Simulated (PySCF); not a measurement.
Species: C5H6ClN.
SMILES: `Cn1ccc(Cl)c1`

The closed-shell SCF was solved with PySCF and density fitting under several settings on one GFN2-xTB geometry (grid level 2 and gas phase unless stated).

```tsv
settings	basis functions	SCF cycles	E (Eh)	HOMO (eV)	LUMO (eV)	dipole (D)
PBE/6-311G**	170	15	-708.6421	-5.09	-0.17	3.85
B97-2/pcSseg-1, IEF-PCM chloroform, level shift 0.2 Eh	156	11	-708.9806	-6.04	0.68	4.77
```

Question: Estimate the row for these settings: LC-wPBE/MINI, fitting basis def2-qzvpp-jkfit.

Answer: 
| settings | basis functions | SCF cycles | E (Eh) | HOMO (eV) | LUMO (eV) | dipole (D) |
| --- | --- | --- | --- | --- | --- | --- |
| LC-wPBE/MINI, fitting basis def2-qzvpp-jkfit | 45 | 10 | -704.5378 | -10.75 | 1.41 | 3.89 |

Question: Over all rows, what range does the HOMO–LUMO gap span?

Answer: From 4.92 eV (PBE/6-311G**) to 12.16 eV (LC-wPBE/MINI, fitting basis def2-qzvpp-jkfit). The functional of the narrowest has no exact exchange, that of the widest range-separated exact exchange.

Question: And the dipole moment?

Answer: From 3.85 D (PBE/6-311G**) to 4.77 D (B97-2/pcSseg-1, IEF-PCM chloroform, level shift 0.2 Eh); the largest is 1.24 times the smallest, and the median is 3.89 D.

Cycle counts include a coarse-grid stage where the run had one. All basis functions are spherical, in the Pople sets too. The species at its GFN2-xTB geometry.

Wall time of the runs with 13 atoms in the input: LC-wPBE/MINI NMR shielding, 52 s; B97-2/pcSseg-1 NMR shielding, 78 s; PBE/6-311G** indirect spin-spin coupling, 1.7 min. They ran on one thread of Intel Xeon at 2.5 GHz. Each time covers all that its run computed. The hosts were shared, so the times are rough.
